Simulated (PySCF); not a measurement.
**Highest orbital energy against ionisation energy along the noble gases**

Calculated with PySCF 2.14, no spin-orbit coupling. Each cell gives −ε(HOMO) / ΔSCF in eV; NIST values include spin-orbit coupling, (s) semi-empirical, (t) theoretical.

| species | UHF | LDA | PBE | PBE0 | r2SCAN | NIST (lowest levels) |
| --- | --- | --- | --- | --- | --- | --- |
| He⁺ (aug-cc-pV5Z, non-relativistic) | 54.421 / 54.421 | 41.099 / 52.835 | 42.038 / 54.252 | 45.173 / 54.332 | 43.212 / 54.426 | 54.418 (t) |
| Ne⁺ (aug-cc-pV5Z, non-relativistic) | 42.106 / 39.271 | 31.252 / 41.449 | 31.248 / 41.145 | 34.229 / 41.008 | 32.040 / 41.138 | 40.963 |
| Ar⁺ (aug-cc-pV(5+d)Z, non-relativistic) | 27.633 / 26.370 | 21.601 / 27.829 | 21.549 / 27.592 | 23.343 / 27.606 | 22.000 / 27.671 | 27.630 |
| Kr⁺ (aug-cc-pV5Z-PP with ECP10MDF, ECP) | 24.218 / 23.231 | 19.122 / 24.551 | 18.999 / 24.251 | 20.570 / 24.302 | 19.445 / 24.398 | 24.360 |
| Xe⁺ (aug-cc-pV5Z-PP with ECP28MDF, ECP) | 20.873 / 20.066 | 16.740 / 21.366 | 16.582 / 21.050 | 17.917 / 21.099 | 16.935 / 21.116 | 20.975 (s) |
| Rn⁺ (aug-cc-pV5Z-PP with ECP60MDF, ECP) | 19.573 / 18.832 | 15.800 / 20.161 | 15.604 / 19.820 | 16.852 / 19.858 | 15.915 / 19.814 | 18.99 ± 0.06 (t) |

Problem. How far is −ε(HOMO) from ΔSCF on average for each method, and why?

Solution. UHF 1.11 eV; LDA -7.10 eV; PBE -7.01 eV; PBE0 -5.02 eV; r2SCAN -6.50 eV. Hartree-Fock orbital energies lack relaxation and so exceed the ΔSCF value; semilocal functionals have convex E(N) from self-interaction, so their HOMO lies far too high; exact exchange moves hybrids part of the way back.
